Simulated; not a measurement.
A CCSD(T) single point on C$_{5}$H$_{5}$F$_{3}$, SMILES `FC1=CCCC1(F)F`.

```yaml
crystal:
  periodic: [false, false, false]
  atoms:
    - {symbol: F, position_ang: [-1.453254, -0.639504, 2.090382]}
    - {symbol: C, position_ang: [-0.710835, -0.441077, 1.013835]}
    - {symbol: C, position_ang: [-0.212267, -1.355064, 0.198674]}
    - {symbol: C, position_ang: [0.603480, -0.719134, -0.882860]}
    - {symbol: C, position_ang: [0.382570, 0.793337, -0.695810]}
    - {symbol: C, position_ang: [-0.320389, 0.954150, 0.643297]}
    - {symbol: F, position_ang: [0.493995, 1.496254, 1.595656]}
    - {symbol: F, position_ang: [-1.396041, 1.783143, 0.574337]}
    - {symbol: H, position_ang: [-0.350509, -2.422627, 0.307889]}
    - {symbol: H, position_ang: [1.658870, -0.989559, -0.778908]}
    - {symbol: H, position_ang: [0.292695, -1.053690, -1.875929]}
    - {symbol: H, position_ang: [1.306891, 1.369724, -0.705742]}
    - {symbol: H, position_ang: [-0.274705, 1.189345, -1.470121]}
basis:
  gaussian: {orbitals: def2-SVP}
correlation: {method: ccsd_t}
```

```sh
$ dft run in.yaml --threads 4 --pin off --events-out ev --progress --plain --max-ram 11315MiB
```

Output of the program, abridged:

```
Functional definition: HF
  name "HF"
  cite "Fock, Z. Phys. 61, 126 (1930) doi:10.1007/BF01340294"
  parent pbe
  exchange = exact_x
  correlation = 0
1372 factors; integrals over basis functions are off by at most 1.4e-3 eV
mean field evaluation 1: about -13333.4876 eV, gradient 4.3e1 eV
mean field evaluation 2: about -13333.6835 eV, gradient 4.3e1 eV
mean field evaluation 4: about -13337.8681 eV, gradient 4.8e0 eV
mean field evaluation 8: about -13337.9418 eV, gradient 2.5e-1 eV
mean field -13337.94212756 eV, -490.1603324061 hartree, gradient 2.4e-6 eV, S^2 0.000000; 0 other end points of the search recorded, 0 dependent functions left out
8 core orbitals not correlated: weight in the atoms' cores, before any rotation towards them, 1.000 or more for the frozen orbitals, at most 0.000 for the correlated occupied ones
reference -13337.94212756 eV, -490.1603324061 hartree; 23, 23 occupied and 106, 106 virtual orbitals, 1372 factors
second order -32.83570292 eV of doubles, -0.00000000 eV of singles
cycle   1  -33.21739557 eV  change   -3.8e-1 eV  update   1.2e-1
cycle   2  -33.93825849 eV  change   -7.2e-1 eV  update   3.7e-2
cycle   3  -34.13488539 eV  change   -2.0e-1 eV  update   1.9e-2
cycle   4  -34.13204536 eV  change    2.8e-3 eV  update   4.1e-3
cycle   5  -34.13028340 eV  change    1.8e-3 eV  update   2.0e-3
cycle   6  -34.13124425 eV  change   -9.6e-4 eV  update   5.5e-4
cycle   7  -34.13105888 eV  change    1.9e-4 eV  update   2.3e-4
cycle   8  -34.13091556 eV  change    1.4e-4 eV  update   7.8e-5
cycle   9  -34.13092232 eV  change   -6.8e-6 eV  update   3.1e-5
perturbative correction -0.95574796 eV, -0.0351230896 hartree
Total energy: -13373.02879784 eV, -491.4497437560 hartree
```

Run time 31 s (4 threads of an Arm Neoverse V2 on a shared host); peak host memory 1.2 GiB.

The correlation energy is -35.087 eV, 2.7 % of it from (T); the T1 diagnostic reads 0.0112.
